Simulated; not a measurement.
BCl2Et (C2H5BCl2). Total charge 0; triplet. Geometry r2SCAN-D4/def2-SVP, that of the neutral singlet.

```tsv
atom	x (Å)	y (Å)	z (Å)
B1	0.126	-0.265	1.341
Cl2	-0.115	-1.951	1.798
Cl3	1.280	0.682	2.277
C4	-0.588	0.335	0.089
C5	0.240	0.028	-1.176
H6	-0.704	1.426	0.199
H7	-1.595	-0.103	-0.019
H8	-0.246	0.439	-2.074
H9	1.248	0.467	-1.111
H10	0.355	-1.058	-1.324
```

At PBE0-D4/def2-TZVP a singlet of charge 0 lies 5.41 eV below the triplet at the same geometry.

(1) Estimate the α-spin orbital energies around the gap (eV) with PBE-D4/def2-TZVP, r2SCAN-D4/def2-TZVP, PBE0-D4/def2-TZVP.

## Answers

(1) 
| orbital | PBE-D4/def2-TZVP | r2SCAN-D4/def2-TZVP | PBE0-D4/def2-TZVP |
| --- | --- | --- | --- |
| HOMO−5 | -8.93 | -9.34 | -10.47 |
| HOMO−4 | -8.79 | -9.19 | -10.34 |
| HOMO−3 | -8.06 | -8.47 | -9.54 |
| HOMO−2 | -7.92 | -8.25 | -9.39 |
| HOMO−1 | -7.78 | -8.09 | -9.14 |
| HOMO | -2.36 | -2.65 | -3.44 |
| LUMO | 0.13 | 0.66 | 0.86 |
| LUMO+1 | 0.91 | 1.27 | 1.82 |
| LUMO+2 | 1.16 | 1.70 | 2.03 |
| LUMO+3 | 1.27 | 1.98 | 2.10 |
| LUMO+4 | 1.76 | 2.48 | 2.59 |
| LUMO+5 | 1.86 | 2.58 | 2.73 |
| β HOMO | -7.40 | -7.62 | -8.49 |
| β LUMO | -7.32 | -7.37 | -6.80 |

Wall-clock times with 10 atoms in the input: PBE-D4/def2-TZVP single point, 7 s; r2SCAN-D4/def2-TZVP single point, 12 s; PBE0-D4/def2-TZVP single point, 16 s. They ran on 4 threads of Intel Xeon at 2.5 GHz. The times give a sense of scale, and aren't a controlled comparison. The hosts were shared, and the program was a development build.
